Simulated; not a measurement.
Values are calculated unless marked as measured or tabulated.
Species: Fl I. Configuration: [Rn] 5f14 6d10 7s2 7p2 (a chosen configuration; the ground configuration is not known).

Level of theory: Dirac Kohn-Sham, PBE, spin-unpolarised, spherical densities, point nucleus; open shells are shared between the two j in proportion to 2j + 1 (a radial shooting solver on a logarithmic mesh with Libxc functionals).

Energy parts (hartree):
total: -49961.3897
kinetic: 75266.3920
electron-nucleus: -142125.7600
Hartree: 17631.9025
exchange-correlation: -733.9241

Orbitals (lengths in bohr, moments of r in powers of bohr; r(max) is where P^2 peaks):
orbital      occ.  eigenvalue (hartree)       <r>    r(max)
1s1/2           2             -7459.241  0.009360  0.004909
2s1/2           2             -1530.223   0.03848   0.03308
2p1/2           2             -1481.521   0.02983   0.02136
2p3/2           4             -1036.575   0.04370   0.03385
3s1/2           2             -411.3127    0.1026   0.09591
3p1/2           2             -390.0860   0.09506   0.08736
3p3/2           4             -282.0469    0.1198    0.1115
3d3/2           4             -253.1513    0.1020   0.08414
3d5/2           6             -235.3131    0.1086   0.08992
4s1/2           2             -118.5403    0.2206    0.2129
4p1/2           2             -108.6059    0.2167    0.2078
4p3/2           4             -77.64159    0.2616    0.2518
4d3/2           4             -63.53246    0.2528    0.2378
4d5/2           6             -58.68473    0.2644    0.2489
4f5/2           6             -40.19471    0.2435    0.2029
4f7/2           8             -38.76035    0.2489    0.2075
5s1/2           2             -31.34461    0.4355    0.4236
5p1/2           2             -26.97405    0.4432    0.4282
5p3/2           4             -18.00162    0.5304    0.5102
5d3/2           4             -12.02535    0.5586    0.5257
5d5/2           6             -10.78468    0.5839    0.5481
6s1/2           2              -5.98628    0.8808    0.8332
6p1/2           2              -4.39932    0.9388    0.8745
5f5/2           6              -3.69802    0.6670    0.5842
5f7/2           8              -3.42764    0.6828    0.5963
6p3/2           4              -2.45075     1.168     1.067
6d3/2           4              -0.71310     1.489     1.258
7s1/2           2              -0.57163     2.159     1.879
6d5/2           6              -0.55505     1.603     1.334
7p1/2    0.666667              -0.24405     2.699     2.204
7p3/2     1.33333              -0.09209     4.018     3.107

The highest occupied level is 7p3/2 at -2.506 eV. Summed over all electrons, <r^2> = 94.94 bohr^2, which gives a Langevin (diamagnetic) susceptibility term of -75.2 x 10^-6 cm^3/mol. The density falls to 0.001 e/bohr^3 at r = 4.79 bohr.

Time and hardware: the calculation behind this needed 3.7 s of wall time on one thread (processor not recorded).
